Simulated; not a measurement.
System: sum formula SiNH$_{2}$F$_{3}$ (charge 0, singlet). SMILES: N[Si](F)(F)F

Atoms: N1, Si2, F3, F4, F5, H6, H7. Bonds: N1-Si2, N1-H6, N1-H7, Si2-F3, Si2-F4, Si2-F5.

Optimised bond lengths (Å) and angles (degrees) at several levels: HF/def2-TZVP with the program; PBE/def2-TZVP with the program; PBE0/def2-TZVP with the program.

```tsv
coordinate	HF/def2-TZVP	PBE/def2-TZVP	PBE0/def2-TZVP
N1-Si2	1.665	1.687	1.672
N1-H6	0.993	1.014	1.005
Si2-F3	1.556	1.598	1.579
Si2-F4	1.553	1.593	1.574
Si2-N1-H6	123.0	121.2	122.2
H6-N1-H7	112.9	112.3	112.9
```
